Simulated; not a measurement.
Results of a calculation; reference values are marked as such.
Species: N4+. Configuration: 1s1 2s2 (not the ground configuration).

Level of theory: Dirac Kohn-Sham, LDA (Slater exchange, Perdew-Wang correlation), spin-unpolarised, spherical densities, finite nucleus; Fermi nuclear charge, rms radius 2.5582 fm (a radial shooting solver on a logarithmic mesh with Libxc functionals).

Energy parts (eV):
total: -888.306
kinetic: 885.957
electron-nucleus: -1880.302
Hartree: 178.465
exchange-correlation: -72.426

Orbitals (lengths in bohr, moments of r in powers of bohr; <r^-3> diverges for s and p1/2; r(max) is where P^2 peaks):
orbital  occ.  eigenvalue (eV)  <r^-3>  <1/r>  r(max)    <r^2>  small-component weight
1s1/2       1        -538.3018       -  6.867  0.1447  0.06495                6.27e-04
2s1/2       2         -97.2506       -  1.502  0.8316    1.126                1.20e-04

The highest occupied level is 2s1/2 at -97.251 eV. The electron density at the nucleus is 127.4 e/bohr^3.

Cost: the run behind this needed 0.04 s on one thread (processor not recorded).
